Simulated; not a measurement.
A set of 12 reactions (substitution), with CCSD(T)/CBS values in kJ/mol:

```csv
reaction,ΔE
`C#C[Si](C)(C)Cl` + `[OH][Zn][O][SiH3]` → `C[O][Zn][O][SiH3]` + `C#C[SiH](C)Cl`,121.5
`CB1C=C(F)[SiH2]1` + `N=C(F)F` → `CN=C(F)F` + `FC1=CB[SiH2]1`,76.3
`C=CCCCCC` + `CCCCCS` → `CCCCCSCCCCC` + `C=C`,10.3
`C[SiH2]B(O)O` + `[OH][AlH][SH]` → `C[S][AlH][OH]` + `OB(O)[SiH3]`,62.2
`C#CCOC(=O)C=C` + CH₃OH → `C#CCOC(=O)OC` + `C=C`,-12.4
`C/C=N/C` + `NC[TeH]` → `CNC[TeH]` + `C=NC`,48.5
`[OH][GaH][CH2][SiH3]` + `C=N` → `C=N[CH2][GaH][OH]` + SiH₄,67.9
`CC(O)(S)S` + H–F → `CC(F)(S)S` + H₂O,9.6
`BCC(F)S` + NH₃ → `BCC(N)F` + H₂S,-6.7
`CC(O)(F)CF` + H–F → `CC(O)(F)F` + `CF`,9.2
`C[O][InH][CH3]` + `[OH][Ga]([OH])[Cl]` → `C[O][Ga]([OH])[Cl]` + `C[O][InH2]`,91.4
`C[C@H](F)[Si@H](F)Cl` + HCl → `CC(F)Cl` + `F[SiH2]Cl`,30.4
```

Program: an electronic-structure code. Geometries: PBE0-D4/def2-TZVP. ΔE: electronic, gas phase. CCSD(T)/CBS adds triple-zeta CCSD(T) − MP2 to the extrapolated MP2 energy (def2 sets, frozen cores). This one scheme is used for every species. Functionals use def2-TZVPP. B3LYP here is the variant with VWN-RPA as its local correlation; programs differ in this. Elements past krypton have def2 core potentials. For Ga, In, Te outer-core shells are correlated without core-valence functions, which leaves a few kJ/mol of doubt a bond. Scalar relativity is left out up to krypton. Each species was taken in one conformer, which may not be the lowest. Close contacts that the SMILES don't draw, and that count in the energies: S···B 2.15 Å in `BCC(F)S`.

**Question.** Give the mean, mean absolute and largest difference (level minus CCSD(T)/CBS, kJ/mol) for: PBE-D4, r2SCAN-D4, PBE0-D4, B3LYP-D4, ωB97M-V, B2PLYP, PBE0, B3LYP, HF/def2-TZVPP, MP2/def2-TZVPP, CCSD/def2-TZVPP, MP2/def2-QZVPP, HF/CBS(def2), MP2/CBS(def2). (Estimate.)

**Answer.** Computed: 
```tsv
level	mean	mean absolute	largest
PBE-D4	-1.6	6.1	21.7
r2SCAN-D4	-2.3	5.8	-16.6
PBE0-D4	-1.4	4.6	-11.5
B3LYP-D4	-5.7	6.1	-14.9
ωB97M-V	-2.8	3.8	-12.6
B2PLYP	-4.8	5.9	-15.1
PBE0	-2.6	6.0	-15.8
B3LYP	-8.0	9.8	-22.8
HF/def2-TZVPP	-15.2	17.3	-59.9
MP2/def2-TZVPP	2.4	3.1	7.4
CCSD/def2-TZVPP	-3.0	4.2	-13.0
MP2/def2-QZVPP	3.4	3.7	8.9
HF/CBS(def2)	-15.3	17.4	-60.1
MP2/CBS(def2)	4.1	4.5	10.6
```

The largest T1 diagnostic in the set is 0.017, for `C[O][InH2]` (customary mark 0.02).

CCSD(T)/CBS is a level of theory with its own doubt, and the functionals carry their triple-zeta basis error, so these figures describe this set and don't rank the functionals.

Wall-clock times of runs on species here (2 to 33 atoms): PBE-D4/def2-TZVPP single point (46 runs), 0.2 to 11 s each on 2 to 11 threads, plus one NVIDIA H100 GPU for 7 of the runs; r2SCAN-D4/def2-TZVPP single point (46 runs), 0.45 to 14 s each on 2 to 11 threads, plus one NVIDIA H100 GPU for 7 of the runs; MP2/def2-QZVPP single point (33 runs), 3.7 to 36 s each on 2 to 11 threads, plus one NVIDIA H100 GPU for 7 of the runs; PBE0-D4/def2-TZVP vibrational analysis (30 runs), 0.8 s to 3.3 min each on 2 to 4 threads, plus one NVIDIA H100 GPU for one of the runs. They ran on various AMD EPYC, Arm Neoverse and Intel Xeon processors (where recorded). Some hosts and some GPUs were shared, and the program was a development build.
